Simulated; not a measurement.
All-electron atom: Hg I in [Xe] 4f14 5d10 6s1.5 7s0.5 (fractional occupations, a model configuration).

All-electron calculation, scalar-relativistic Kohn-Sham, LDA (Slater exchange, Perdew-Wang correlation), spin-unpolarised, spherical densities, point nucleus. Program: a radial shooting solver on a logarithmic mesh with Libxc functionals.

Energy parts (hartree):
part                       energy
total                 -19611.8368
kinetic                22016.4390
electron-nucleus      -48865.2920
Hartree                 7596.5297
exchange-correlation    -359.5135

Orbitals (lengths in bohr, moments of r in powers of bohr; r(max) is where P^2 peaks; r(90%) holds 90 % of the orbital's charge):
| orbital | occ. | eigenvalue (hartree) | r(90%) | <r> | r(max) |
|---|---|---|---|---|---|
| 1s | 2 | -3054.773 | 0.0304 | 0.01659 | 0.01023 |
| 2s | 2 | -541.5318 | 0.109 | 0.06995 | 0.05917 |
| 2p | 6 | -467.1061 | 0.103 | 0.06330 | 0.04907 |
| 3s | 2 | -128.5710 | 0.265 | 0.1808 | 0.1668 |
| 3p | 6 | -107.0746 | 0.273 | 0.1822 | 0.1665 |
| 3d | 10 | -84.43862 | 0.256 | 0.1651 | 0.1355 |
| 4s | 2 | -28.32188 | 0.573 | 0.3995 | 0.3758 |
| 4p | 6 | -21.27326 | 0.617 | 0.4258 | 0.3959 |
| 4d | 10 | -12.91419 | 0.670 | 0.4492 | 0.4028 |
| 5s | 2 | -4.45785 | 1.29 | 0.9004 | 0.8264 |
| 4f | 14 | -3.64025 | 0.772 | 0.4826 | 0.3659 |
| 5p | 6 | -2.55477 | 1.51 | 1.039 | 0.9269 |
| 5d | 10 | -0.46953 | 2.32 | 1.488 | 1.163 |
| 6s | 1.5 | -0.34416 | 3.85 | 2.592 | 2.169 |
| 6p | 0 | -0.10360 | 6.32 | 4.007 | 3.038 |
| 7s | 0.5 | -0.03983 | 13.3 | 9.124 | 8.005 |
| 6d | 0 | -0.00702 | 19.7 | 13.10 | 11.22 |

The highest occupied level is 7s at -1.084 eV. The configuration is held as typed, so some empty levels lie below it. Summed over all electrons, <r^2> = 102.3 bohr^2, which gives a Langevin (diamagnetic) susceptibility term of -81 x 10^-6 cm^3/mol. The density falls to 0.001 e/bohr^3 at r = 4.12 bohr.

Run time: the run behind this needed 0.19 s on one thread (processor not recorded).
